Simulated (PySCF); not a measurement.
CH4N, charge -1, singlet, geometry from GFN2-xTB (a state made from the parent by changing its charge) (in this run its highest filled SCF level lies above zero, so its values depend strongly on the basis, on diffuse functions most of all), atoms displaced at random by about 0.08 Å a coordinate. Base run: TPSS/6-31G, gradient (PySCF).

PySCF was given this input:
```python
from pyscf import gto, scf, dft

mol = gto.M(
    atom='''
C    -0.465112    0.266440    0.165384
N     0.801952   -0.374349   -0.245124
H    -0.802058    0.302272    1.232255
H    -1.214656   -0.611174   -0.230844
H    -0.920035    1.134617   -0.227472
H     1.211572    0.280894    0.140815
''',
    basis='6-31g',
    charge=-1,
    spin=0,
    verbose=4,
)

mf = dft.RKS(mol)
mf.xc = 'tpss'
mf.kernel()
g = mf.nuc_grad_method()
grad = g.kernel()
```

The coordinate followed is x of atom 2.

Each row names what was changed in the base input (with any setting that the change needs).

```
change                                                  dE/dx (Eh/bohr)  net force (Eh/bohr)
------------------------------------------------------  ---------------  -------------------
base                                                           0.119724             0.000011
grids.level = 1; grid_response = on                            0.119706             0.000000
finite difference step (bohr) = 1e-3; conv_tol = 1e-11         0.119734                    -
finite difference step (bohr) = 1e-5; conv_tol = 1e-11         0.119735                    -
grids.level = 0; grid_response = off                           0.112450             0.013766
finite difference step (bohr) = 0.2; conv_tol = 1e-11          0.113112                    -
density fitting = on; auxbasis_response = off                  0.120570             0.000991
grids.level = 5; grid_response = on                            0.119739             0.000000
grid_response = on                                             0.119735             0.000000
conv_tol = 1e-4                                                0.119735             0.000011
grids.level = 5; grid_response = off                           0.119738             0.000001
conv_tol = 1e-11                                               0.119725             0.000011
```

The net force is zero for an exact gradient.
